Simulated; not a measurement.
(Me2Ga-mu-SbH2)2 (C₄H₁₆Ga₂Sb₂), relaxed as a singlet with RKS r2SCAN-D4/def2-SVP, starting from the GFN2-xTB geometry. Force threshold 0.03 eV/Å.

In the def2 sets Sb takes a core potential; there is no spin–orbit coupling.

Start:

Cartesian coordinates in Å:
```
Ga -0.6528 1.1498 -0.5455
C -2.6860 1.0024 -0.2880
C 0.3664 2.7688 0.1947
Sb 0.4189 -0.2414 -2.4917
Ga 0.4837 -1.2405 0.5223
C -0.6616 -2.8006 -0.1680
C 2.5087 -1.2239 0.1973
Sb -0.4967 0.2014 2.4820
H -3.0630 1.7047 0.4673
H -3.2141 1.2180 -1.2263
H -2.9862 -0.0103 0.0189
H 0.5800 3.4894 -0.6052
H -0.2009 3.2956 0.9735
H 1.3333 2.4713 0.6246
H -0.4085 0.9150 -3.4716
H 1.6959 0.8869 -2.4114
H -0.9615 -3.4591 0.6578
H -0.1255 -3.4189 -0.9002
H -1.5881 -2.4478 -0.6443
H 2.8666 -0.2142 -0.0493
H 2.8033 -1.8950 -0.6206
H 3.0474 -1.5430 1.0990
H -0.1863 -1.2335 3.3903
H 1.1269 0.6248 2.7946
```

| step | energy (eV) | largest force component (eV/Å) | SCF passes |
| --- | --- | --- | --- |
| 1 | -122226.2383 | 1.774 | 19 |
| 2 | -122226.5533 | 0.352 | 19 |
| 3 | -122226.6997 | 0.214 | 19 |
| 4 | -122226.7825 | 0.263 | 18 |
| 5 | -122226.8377 | 0.402 | 18 |
| 6 | -122226.8711 | 0.308 | 18 |
| 7 | -122226.8923 | 0.100 | 19 |
| 8 (rejected) | -122226.8755 | 0.198 | 18 |
| 9 | -122226.8989 | 0.045 | 19 |
| 10 | -122226.9038 | 0.051 | 18 |
| 11 | -122226.9052 | 0.056 | 19 |
| 12 | -122226.9069 | 0.057 | 18 |
| 13 | -122226.9077 | 0.051 | 19 |
| 14 | -122226.9081 | 0.041 | 19 |
| 15 | -122226.9082 | 0.027 | 20 |

Force components are those of the run's own axes.

End:

```xyz
24

Ga   -0.698    1.170   -0.121
C    -2.625    0.850   -0.427
C     0.148    2.951    0.043
Sb    0.687   -0.007   -2.407
Ga    0.566   -1.241    0.102
C    -0.783   -2.679   -0.037
C     2.513   -1.523    0.320
Sb   -0.144    0.299    2.480
H    -3.209    1.147    0.459
H    -2.969    1.459   -1.279
H    -2.851   -0.205   -0.649
H     0.023    3.502   -0.903
H    -0.333    3.539    0.842
H     1.225    2.882    0.259
H    -0.550    1.139   -2.744
H     1.823    1.236   -2.086
H    -0.642   -3.398    0.788
H    -0.664   -3.227   -0.987
H    -1.816   -2.301    0.013
H     3.071   -0.575    0.327
H     2.907   -2.158   -0.491
H     2.701   -2.039    1.275
H     0.072   -1.395    2.678
H     1.547    0.573    2.545
```

By distances, no bond broke or formed. The bond that changes most is Ga1–Sb8, from 3.18 to 2.80 Å (atoms count from 1).

No frequencies were taken in this run, so the end may be a saddle point.

Run time 1.8 min (4 threads of Arm Neoverse V2 on a shared host).
